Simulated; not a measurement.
**C3H9BO: which of these isomers lies lowest?**

5 of its isomers, all singlets with charge 0: A = `[BH3-][O+]=C(C)C`; B = `BOC(C)C`; C = `CC(C)BO`; D = `CBOCC`; E = `CCB(C)O`.

Shapes, held fixed at every level: PBE0-D4/def2-TZVP. Flexible molecules stand in one conformer, not always the lowest. Programs: an electronic-structure code.

Electronic energies in kJ/mol, without zero-point or thermal terms.

**Question.** Which isomer should be the most stable, and roughly by how much?

**Answer.** E < C < D < B < A in rising energy, over a span of 256 kJ/mol, by CCSD(T)/CBS estimate. All levels agree on that. The B − A difference spans -163.4 to -112.7 kJ/mol over the levels. The CBS estimate extrapolates MP2 from def2-TZVPP and def2-QZVPP and adds CCSD(T) − MP2 in the triple-zeta set, cores frozen.

```json
{"level": "HF/def2-SVP", "kind": "Hartree–Fock", "B − A": "-163.4", "C − A": "-207.1", "D − A": "-201.5", "E − A": "-262.2"}
{"level": "HF/def2-TZVPP", "kind": "Hartree–Fock", "B − A": "-157.6", "C − A": "-201.7", "D − A": "-194.9", "E − A": "-255.6"}
{"level": "SPW92/def2-TZVPP", "kind": "LDA", "B − A": "-112.7", "C − A": "-167.8", "D − A": "-151.9", "E − A": "-229.8"}
{"level": "PBE-D4/def2-TZVPP", "kind": "GGA", "B − A": "-115.7", "C − A": "-172.5", "D − A": "-155.9", "E − A": "-231.1"}
{"level": "MP2/def2-SVP", "kind": "perturbation theory", "B − A": "-150.6", "C − A": "-205.2", "D − A": "-181.1", "E − A": "-255.0"}
{"level": "CCSD(T)/def2-TZVPP", "kind": "coupled cluster or CI", "B − A": "-140.4", "C − A": "-195.3", "D − A": "-174.5", "E − A": "-249.4"}
{"level": "CCSD(T)/CBS estimate", "kind": "coupled cluster or CI", "B − A": "-144.5", "C − A": "-200.7", "D − A": "-179.0", "E − A": "-255.8"}
```

Time and hardware: 25 of the runs behind this (inputs of 14 atoms) needed 1.4 s to 8.9 min of wall time each (median 12 s), on 4 threads of various Arm Neoverse and Intel Xeon processors (where recorded). Of these: PBE-D4/def2-TZVPP single point (5 runs), 2.3 to 12 s each; CCSD(T)/def2-TZVPP single point (5 runs), 3.6 to 6.3 min each. This isn't a like-for-like benchmark. Some hosts were shared, so the times are rough. The program was a development build.
